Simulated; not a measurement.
Species: Th XXII. Configuration: [Xe] 4f14 5d1.

All-electron calculation, scalar-relativistic Kohn-Sham, SCAN, spin-polarised, spherical densities, finite nucleus; open shells are filled with parallel spins first (spin-orbit coupling, left out, can overturn this in heavy ions); meta-GGA in the generalised Kohn-Sham scheme; Fermi nuclear charge, rms radius 5.7848 fm. Program: a radial shooting solver on a logarithmic mesh with Libxc functionals.

Energy parts (hartree):
total: -26279.6134
kinetic: 30625.8899
electron-nucleus: -65070.7316
Hartree: 8602.2863
exchange-correlation: -437.0580

Orbitals (lengths in bohr, moments of r in powers of bohr; <r^-3> diverges for s and p1/2; r(max) is where P^2 peaks):
orbital,occ.,eigenvalue (hartree),<r^-3>,<r^2>,<r>,r(max)
1s up,1,-4061.034,-,0.0002786,0.01410,0.008451
1s down,1,-4061.033,-,0.0002786,0.01410,0.008451
2s up,1,-768.5410,-,0.004169,0.05920,0.04992
2s down,1,-768.5338,-,0.004169,0.05920,0.04992
2p up,3,-646.2309,43320,0.003687,0.05485,0.04242
2p down,3,-646.2236,43320,0.003687,0.05485,0.04242
3s up,1,-205.8654,-,0.02666,0.1526,0.1410
3s down,1,-205.8622,-,0.02666,0.1525,0.1410
3p up,3,-171.5464,10440,0.02836,0.1563,0.1432
3p down,3,-171.5423,10440,0.02836,0.1563,0.1432
3d up,5,-140.6515,1181,0.02361,0.1421,0.1171
3d down,5,-140.6444,1181,0.02361,0.1421,0.1171
4s up,1,-64.40291,-,0.1231,0.3305,0.3144
4s down,1,-64.39089,-,0.1231,0.3305,0.3144
4p up,3,-53.08704,2735,0.1424,0.3543,0.3344
4p down,3,-53.07515,2734,0.1423,0.3542,0.3345
4d up,5,-41.29427,282.7,0.1551,0.3673,0.3375
4d down,5,-41.27931,282.8,0.1550,0.3672,0.3375
4f up,7,-28.73130,63.06,0.1540,0.3633,0.2942
4f down,7,-28.71459,63.11,0.1537,0.3630,0.2942
5s up,1,-26.06710,-,0.4965,0.6681,0.6458
5s down,1,-25.99789,-,0.4959,0.6676,0.6452
5p up,3,-22.29899,736.4,0.5936,0.7297,0.7067
5p down,3,-22.22289,738.4,0.5923,0.7289,0.7065
5d up,1,-18.03303,72.63,0.7229,0.8028,0.7714

The highest occupied level is 5d up at -490.70 eV. Spin moment in Bohr magnetons: 1. The spin density at the nucleus is -8.48 e/bohr^3 (1s -0.97, 2s -1.46, 3s -0.11, 4s 7.42, 5s -13.35). The density falls to 0.001 e/bohr^3 at r = 1.70 bohr.

Empty levels of this run are not shown, since the potential may be unsettled where no density lies.

The calculation behind this took 0.35 s on one thread (processor not recorded).
